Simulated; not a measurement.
Compare A (`C[Si](C)(N)F`) with its isomer B (`CC(F)[SiH2]N`).

Program: an electronic-structure code. Geometries: PBE0-D4/def2-TZVP. ΔE: electronic, gas phase. CBS: MP2 limit from def2 TZ/QZ plus the TZ coupled-cluster correction, frozen cores. DFT in def2-TZVPP. B3LYP here is the variant with VWN-RPA as its local correlation; programs differ in this. Each species was taken in one conformer, which may not be the lowest.

Question: Which isomer does CCSD(T)/CBS put lower? Give the gap. (Estimate.)

Answer: the program gave: A, by 76.1 kcal/mol.

Question: Give E(B) − E(A) in kcal/mol with ωB97M-V, r2SCAN-D4, PBE0-D4, HF/def2-TZVPP, MP2/def2-TZVPP, B2PLYP, B3LYP-D4. (An estimate is asked.)

Answer: The calculation gave: ωB97M-V 75.2, r2SCAN-D4 75.9, PBE0-D4 73.7, HF/def2-TZVPP 74.3, MP2/def2-TZVPP 78.2, B2PLYP 75.1, B3LYP-D4 73.7. None reverses the order clearly.

Largest T1 diagnostic: 0.011.

From PBE to PBE0 (25 % exact exchange), in def2-TZVPP and without D4, E(B) − E(A) moves by +2.1 kcal/mol. In def2-TZVPP, CCSD(T) changes the Hartree–Fock value by +0.9 kcal/mol (the triples alone add −0.2 kcal/mol) and MP2 changes it by +3.9 kcal/mol.

Wall times of runs on species here (13 atoms): PBE0-D4/def2-TZVPP single point (2 runs), 2.6 to 3.5 s each; CCSD(T)/def2-TZVPP single point (2 runs), 2.1 to 4.6 min each. They ran on 4 threads of Arm Neoverse V1 or Intel Xeon at 2.8 GHz. The hosts were shared with other jobs. The program was a development build.
